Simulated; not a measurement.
Input:

Input:
```yaml
crystal:
  periodic: [false, false, false]
  atoms:
    - {symbol: C, position_ang: [0.17930148, -1.81395736, -0.29404627]}
    - {symbol: C, position_ang: [-0.20002136, -0.34278772, -0.14334253]}
    - {symbol: O, position_ang: [0.87995710, 0.45641379, 0.29978159]}
    - {symbol: C, position_ang: [1.14807447, 0.38380454, 1.67440910]}
    - {symbol: O, position_ang: [-0.60374772, 0.10893116, -1.39361503]}
    - {symbol: C, position_ang: [-1.09323776, 1.43313322, -1.40846209]}
    - {symbol: H, position_ang: [0.44013500, -2.24297291, 0.66888566]}
    - {symbol: H, position_ang: [-0.66234018, -2.35475689, -0.71496835]}
    - {symbol: H, position_ang: [1.02564336, -1.88795613, -0.97020381]}
    - {symbol: H, position_ang: [-1.03371900, -0.23633153, 0.59000421]}
    - {symbol: H, position_ang: [1.54032845, -0.59733687, 1.96447841]}
    - {symbol: H, position_ang: [0.24739440, 0.59362335, 2.26624574]}
    - {symbol: H, position_ang: [1.90077826, 1.14360451, 1.87686708]}
    - {symbol: H, position_ang: [-1.95690627, 1.53584564, -0.73939494]}
    - {symbol: H, position_ang: [-1.39782146, 1.62904551, -2.43394962]}
    - {symbol: H, position_ang: [-0.31897407, 2.14325962, -1.10821551]}
basis:
  gaussian:
    orbitals: def2-TZVP
hamiltonian:
  xc: b3lyp
  dispersion: d3bj
relax: {f_tol: 0.002, max_steps: 150}
```

### Question
Predict the final energy.

### Answer
-309.01831 Eh (B3LYP-D3(BJ)/def2-TZVP). The basis has 246 functions.
